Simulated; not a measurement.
`P[SiH2][AlH][Cl]` + `C#N` → `N#C[SiH2]P` + `[AlH2][Cl]`  (formal exchange of groups at the Si–Al bond)

Gas-phase electronic energies from the program, PBE0-D4/def2-TZVP geometries. CBS: MP2 limit from def2 TZ/QZ plus the TZ coupled-cluster correction, frozen cores. This one scheme is used for every species. DFT in def2-TZVPP. Each species was taken in one conformer, which may not be the lowest.

| level | ΔE (kJ/mol) | difference from CCSD(T)/CBS |
| --- | --- | --- |
| LDA (SPW92) | -14.2 | 12.1 |
| revPBE-D4 | -14.6 | 11.7 |
| BLYP-D4 | -25.0 | 1.3 |
| r2SCAN-D4 | -23.6 | 2.7 |
| B97M-V | -33.9 | -7.6 |
| BHLYP-D4 | -30.7 | -4.4 |
| CAM-B3LYP-D4 | -32.9 | -6.6 |
| revPBE | -16.0 | 10.3 |
| r2SCAN | -24.4 | 1.9 |
| r2SCANh | -24.8 | 1.5 |
| r2SCAN0 | -25.6 | 0.7 |
| BHLYP | -36.2 | -9.9 |
| MP2/def2-SVP | -33.3 | -7.0 |
| CCSD/def2-TZVPP | -28.9 | -2.6 |
| MP2/def2-QZVPP | -34.6 | -8.3 |
| HF/CBS(def2) | -44.4 | -18.1 |
| CCSD(T)/CBS | -26.3 | 0 |

Question: What do rigid-rotor, harmonic-oscillator terms from PBE0-D4/def2-TZVP frequencies (298.15 K, 1 bar) make of the CCSD(T)/CBS value? (An estimate is asked.)

Answer: the program gave: ΔZPE = -5.4 kJ/mol, ΔH = -34.0 kJ/mol, ΔS = -8 J/(mol·K), ΔG = -31.6 kJ/mol. Modes under 50 cm⁻¹ make the entropy rough.

Largest T1 diagnostic among the species: 0.014.

Leaving LDA and LC-ωPBE aside and taking each functional with its dispersion term where it has one, the values, not all of them listed here, spread over 21.6 kJ/mol, from B97M-V to PBE-D4. From BLYP to BHLYP (50 % exact exchange), in def2-TZVPP and without D4, ΔE moves by −7.1 kJ/mol. The D4 term adds +4.1 kJ/mol with B3LYP and +2.6 kJ/mol with PBE0; it sums over pairs of atoms, weighted by their polarisabilities, and B3LYP, whose exchange is more repulsive, gets the larger term.

B3LYP here is the variant with VWN-RPA as its local correlation; programs differ in this.

CCSD(T)/CBS has its own doubt, a few kJ/mol and more with outer-core shells, so smaller differences from it don't rank the levels.

Wall times of runs on species here (3 to 9 atoms): CCSD(T)/def2-SVP single point (4 runs), 0.2 to 2.4 s each on 2 to 4 threads; PBE-D4/def2-TZVPP single point (4 runs), 0.35 to 2.9 s each on 2 to 4 threads; LC-wPBE/def2-TZVPP single point (3 runs), 0.55 to 3 s each on 2 to 4 threads; B3LYP-D4/def2-TZVPP single point (4 runs), 0.35 to 4.9 s each on 2 to 4 threads; MP2/def2-QZVPP single point (2 runs), 10 to 19 s each on 2 threads; PBE0-D4/def2-TZVP vibrational analysis (4 runs), 2.9 s to 1.8 min each on 2 to 4 threads. They ran on AMD EPYC 9B45 or Arm Neoverse V1 (where recorded). Some hosts were shared, so the times are rough. The program was a development build.
